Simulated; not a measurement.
Results of a calculation; reference values are marked as such.
All-electron atom: Cr0.5+ in [Ar] 3d(up 3, down 2.5) (fractional occupations, a model configuration). Level of theory: non-relativistic Kohn-Sham, PBEsol, spin-polarised, spherical densities, point nucleus (a radial shooting solver on a logarithmic mesh with Libxc functionals).

Unscreened Slater integrals over Kohn-Sham orbitals (cm^-1). They are taken over the spin-up orbitals.

integral,value
"F0(3d,3d)",138090
"F2(3d,3d)",59508
"F4(3d,3d)",36272
"F0(3d,3p)",164540
"F2(3d,3p)",73278
"G1(3d,3p)",90649
"G3(3d,3p)",53865
"F0(3d,3s)",168520
"G2(3d,3s)",67351
"F0(3p,3p)",203850
"F2(3p,3p)",101600
"F0(3p,3s)",209900
"G1(3p,3s)",138940
"F0(3s,3s)",216560

Derived for the open shells (J is the average intra-shell exchange parameter used in DFT+U). 3d: Racah B = F2/49 - 5 F4/441 = 803.2 cm^-1, C = 35 F4/441 = 2879 cm^-1, C/B = 3.58, F4/F2 = 0.610, J = (F2 + F4)/14 = 6841 cm^-1.

The run behind this needed 0.19 s of wall time on one thread (processor not recorded).
